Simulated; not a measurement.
Reaction (ligand exchange at the Al–N bond): `C[O][Al]([CH3])[NH2]` + H–F → `C[O][Al]([CH3])[F]` + NH₃

Computed with an electronic-structure code on PBE0-D4/def2-TZVP structures; ΔE is electronic, products minus reactants. CCSD(T)/CBS is the MP2 limit (def2-TZVPP, def2-QZVPP) plus CCSD(T) − MP2 in def2-TZVPP, frozen cores. This one scheme is used for every species. One conformer a species, not always the lowest.

`C[O][Al]([CH3])[NH2]`:

```xyz
13

C    -1.672    1.401   -0.658
O    -0.492    0.752   -1.013
Al    0.567   -0.296   -0.210
C     0.267   -0.854    1.630
N     1.954   -0.841   -1.155
H    -2.490    1.099   -1.323
H    -1.985    1.185    0.373
H    -1.554    2.487   -0.749
H    -0.691   -1.373    1.738
H     1.049   -1.530    1.987
H     0.239    0.005    2.308
H     2.670   -1.463   -0.820
H     2.138   -0.571   -2.107
```

H–F:

Cartesian coordinates in Å:
```
F 0.337 0.278 -0.144
H -0.337 -0.278 0.144
```

`C[O][Al]([CH3])[F]`:

Z-matrix (Å, degrees):
```
C
O 1 1.398
H 1 1.096 2 112.5
H 1 1.095 2 110.0 3 120.6
H 1 1.095 2 110.0 3 -120.7
Al 2 1.678 1 136.4 3 -0.1
F 6 1.654 2 117.9 1 0.1
C 6 1.930 2 121.5 1 -179.9
H 8 1.093 6 111.0 2 -121.9
H 8 1.094 6 110.9 2 119.6
H 8 1.091 6 111.5 2 -1.1
```

NH₃:

Cartesian coordinates in Å:
```
N -0.110 0.119 -0.230
H -0.739 0.180 0.561
H 0.092 -0.862 -0.375
H 0.757 0.564 0.045
```

```csv
species,MP2/def2-SVP energy (Eh)
`C[O][Al]([CH3])[NH2]`,-452.18629
H–F,-100.13197
`C[O][Al]([CH3])[F]`,-496.02543
NH₃,-56.33509
```

(1) Work out ΔE.

Largest T1 diagnostic among the species: 0.012.

## Answers

(1) ΔE = (-496.02543) + (-56.33509) − (-452.18629) − (-100.13197) = -0.04226 Eh = -26.5 kcal/mol. CCSD(T)/CBS gives -24.4 kcal/mol.

In def2-TZVPP, CCSD(T) changes the Hartree–Fock value by +2.6 kcal/mol (the triples alone add +0.4 kcal/mol) and MP2 changes it by +2.8 kcal/mol. The D4 term adds +1.3 kcal/mol with B3LYP and +0.8 kcal/mol with PBE0; it sums over pairs of atoms, weighted by their polarisabilities, and B3LYP, whose exchange is more repulsive, gets the larger term. At CCSD(T), def2-SVP lies −2.2 kcal/mol from the extrapolated value and def2-TZVPP −0.2 kcal/mol.

B3LYP here is the variant with VWN-RPA as its local correlation; programs differ in this.

Wall times of runs on species here (2 to 13 atoms): PBE0-D4/def2-TZVPP single point (4 runs), 0.15 to 3.1 s each on 2 to 4 threads; CCSD(T)/def2-SVP single point (4 runs), 0.15 to 7 s each on 2 to 4 threads; CCSD(T)/def2-QZVPP single point (2 runs), 0.75 to 10 s each on 2 threads; PBE0-D4/def2-TZVP relaxation (4 runs), 0.76 to 65 s each on 2 to 4 threads; CCSD(T)/def2-TZVPP single point (4 runs), 0.25 s to 3.7 min each on 2 to 4 threads; PBE0-D4/def2-TZVP vibrational analysis (4 runs), 1.2 s to 3.1 min each on 2 to 4 threads. They ran on various AMD EPYC and Arm Neoverse processors (where recorded). Some hosts were shared with other jobs. The program was a development build.
